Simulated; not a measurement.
Consider the substitution at a C–C bond: `CC(C)[O][Zn][Cl]` + `[AlH2][SH]` → `C[S][AlH2]` + `CC[O][Zn][Cl]`.

Computed with an electronic-structure code on PBE0-D4/def2-TZVP structures; ΔE is electronic, products minus reactants. CBS: MP2 limit from def2 TZ/QZ plus the TZ coupled-cluster correction, frozen cores. This one scheme is used for every species. DFT in def2-TZVPP. B3LYP here is the variant with VWN-RPA as its local correlation; programs differ in this. Scalar relativity is left out up to krypton. One conformer a species, not always the lowest.

Is it downhill or uphill in electronic energy at CCSD(T)/CBS, and by how much? (Best estimate.)

The calculation gave: Uphill: ΔE = +42.1 kJ/mol.

What do these levels give: LDA (SPW92), revPBE-D4, B3LYP-D4, CAM-B3LYP-D4, PBE-QIDH, BLYP, r2SCAN, HF/def2-SVP, MP2/def2-SVP, CCSD/def2-SVP, HF/def2-QZVPP, HF/CBS(def2)? (An estimate is asked.)

Computed: LDA (SPW92) 48.0, revPBE-D4 37.4, B3LYP-D4 37.3, CAM-B3LYP-D4 40.7, PBE-QIDH 40.7, BLYP 28.6, r2SCAN 41.5, HF/def2-SVP 44.8, MP2/def2-SVP 56.6, CCSD/def2-SVP 55.5, HF/def2-QZVPP 33.7, HF/CBS(def2) 33.5 kJ/mol.

Largest T1 diagnostic among the species: 0.015.

From BLYP to BHLYP (50 % exact exchange), in def2-TZVPP and without D4, ΔE moves by +7.1 kJ/mol. Leaving LDA and LC-ωPBE aside and taking each functional with its dispersion term where it has one, the values, not all of them listed here, spread over 9.0 kJ/mol, from BLYP-D4 to B97M-V. LDA lies +14.4 kJ/mol from PBE without D4. At CCSD(T), def2-SVP lies +14.7 kJ/mol from the extrapolated value and def2-TZVPP +2.7 kJ/mol.

Wall-clock times of runs on species here (5 to 13 atoms): CCSD(T)/def2-SVP single point (2 runs), 0.5 to 0.96 s each on 2 threads; PBE0-D4/def2-TZVP vibrational analysis (4 runs), 32 s to 5.4 min each on 2 to 4 threads, plus one NVIDIA H100 GPU for one of the runs. They ran on AMD EPYC 7R13 or Arm Neoverse V1 (where recorded). Some hosts and some GPUs were shared, and the program was a development build.
